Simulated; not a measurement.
Si₃C: single points at one geometry.

```yaml
crystal:
  periodic: [false, false, false]
  atoms:
    - {symbol: Si, position_ang: [0.276194, -0.415196, 1.755946]}
    - {symbol: Si, position_ang: [-1.127059, -0.419042, -0.111505]}
    - {symbol: Si, position_ang: [1.149843, 0.155386, -0.333541]}
    - {symbol: C, position_ang: [-0.298978, 0.678852, -1.310910]}
basis:
  gaussian: {orbitals: def2-TZVP, initial_orbitals: start.molden}
hamiltonian: {xc: {text: "exchange = 0.50*pbe_x + 0.50*exact_x\ncorrelation = pbe_c"}}
scf: {omitted_lower_state_checks: [starts]}
output: {orbitals: {seedname: orbitals}}
```

The file start.molden holds the orbitals of an earlier run on this structure, at another level or in another basis.

```sh
$ dft run in.yaml --threads 4 --pin off --events-out ev --progress --plain --max-ram 3916MiB
```

Output, abridged:

```
Functional definition: unnamed
1055 factors; their error is unknown
mean field evaluation 1: about -24655.6765 eV, gradient 1.1e1 eV
mean field evaluation 2: about -24655.7712 eV, gradient 1.8e-1 eV
mean field evaluation 4: about -24655.9910 eV, gradient 5.9e-3 eV
mean field -24655.99104855 eV, -906.0909586033 hartree, gradient 1.5e-5 eV, S^2 0.000000; 0 other end points of the search recorded, 0 dependent functions left out
reference -24655.99106432 eV, -906.0909591827 hartree; 24, 24 occupied and 118, 118 virtual orbitals, 1055 factors
Total energy: -24655.99106432 eV, -906.0909591827 hartree
Checks for a lower state left out: starts
```

Run time 1.4 s (4 threads of Arm Neoverse V2 on a shared host).

As the first input, with `hamiltonian: {xc: pbe, dispersion: d4}` (abridged; 0.95 s):

```
Functional definition: PBE
mean field -24652.63022343 eV, -905.9674505582 hartree, gradient 9.1e-6 eV, S^2 0.000000
Total energy: -24652.83772775 eV, -905.9750762011 hartree
Checks for a lower state left out: starts
```

Geometry: r2SCAN-D4/def2-TZVP.

The restricted singlet is unstable towards broken spin symmetry at other levels; at PBE with 50 % exact exchange/def2-TZVP this wasn't settled. At PBE-D4/def2-TZVP the restricted singlet is unstable: a solution with broken spin symmetry lies lower. The geometry of the singlet was relaxed on an unsound state (restricted singlet, unstable towards broken spin symmetry). At PBE0-D4/def2-TZVP a triplet of charge 0 lies 0.29 eV below the restricted singlet, each at its own geometry. The structure comes from a short search, and lower isomers may exist.
